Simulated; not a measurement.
Cost and result up the ladder for Cu(acac)(SMe2) (C7H13CuO2S) (24 atoms). Charge 0, multiplicity 1. Geometry: PBE-D4/def2-SVP.

```xyz
24

Cu    0.553   -0.132    0.731
O    -0.813   -1.397    0.111
C    -1.075   -1.528   -1.135
C    -2.155   -2.543   -1.463
C    -0.456   -0.826   -2.202
C     0.573    0.145   -2.098
C     1.104    0.779   -3.371
O     1.117    0.560   -1.016
H    -2.372   -2.617   -2.545
H    -1.847   -3.540   -1.085
H    -3.086   -2.276   -0.921
H    -0.808   -1.064   -3.216
H     0.620    0.393   -4.287
H     2.198    0.609   -3.437
H     0.960    1.879   -3.320
S     1.188    0.382    2.722
C    -0.313    0.371    3.772
C     1.546    2.178    2.720
H    -1.101    1.015    3.336
H    -0.065    0.702    4.800
H    -0.669   -0.676    3.790
H     0.685    2.749    2.324
H     1.804    2.520    3.742
H     2.413    2.318    2.048
```

The program on 2 threads of AMD EPYC 7R13 on a shared host and a share (18 GiB) of an NVIDIA H100 80GB HBM3. Times are rough, and most runs start from the orbitals of an earlier one. ωB97M-V/def2-TZVP serves as the yardstick here, not as an exact answer. Differences are given only for rows in sets of like size (and for xTB, whose basis is part of the method), since another set adds its own error. Binding counts from free atoms at the same level (Cu doublet, O triplet, C triplet, H doublet, S triplet; other spins of the atoms weren't run), without zero-point energy or a counterpoise term.

Correlated methods freeze 23 core orbitals. The rows differ in basis, and correlated rows in double-zeta sets carry the largest basis error. Single mean-field runs in def2-TZVP are fitted with def2-universal-jkfit.

Correlated methods converge slowly with the basis, most of all in double-zeta sets.

| level | functions | wall time |
| --- | --- | --- |
| PBE-D4/def2-TZVP (with forces) | 439 | 3 s |
| revPBE-D4/def2-TZVP | 439 | 3.8 s |
| MP2/def2-TZVP | 439 | 4 s |
| PBE-D4/def2-SVP | 240 | 4 s |
| PBE0-D4/def2-TZVP | 439 | 4.1 s |
| PBE0-D4/def2-SVP | 240 | 4.4 s |
| BHLYP-D4/def2-TZVP (with forces) | 439 | 4.9 s |
| r2SCAN-D4/def2-TZVP | 439 | 5.5 s |
| ωB97M-V/def2-TZVP | 439 | 6.5 s |
| CCSD(T)/def2-SVP | 240 | 10 s |

Task: Estimate what each level gives for the binding energy per atom (eV).

Result: 
```tsv
level	binding energy per atom (eV)	difference from ωB97M-V/def2-TZVP (eV)	remarks
PBE-D4/def2-TZVP (with forces)	4.31	0.12	–
revPBE-D4/def2-TZVP	4.20	0.01	–
MP2/def2-TZVP	4.11	-0.08	test for broken spin undecided
PBE-D4/def2-SVP	4.38	–	–
PBE0-D4/def2-TZVP	4.21	0.02	–
PBE0-D4/def2-SVP	4.27	–	–
BHLYP-D4/def2-TZVP (with forces)	4.03	-0.16	–
r2SCAN-D4/def2-TZVP	4.22	0.03	–
ωB97M-V/def2-TZVP	4.19	0.00	–
CCSD(T)/def2-SVP	4.01	–	–
```
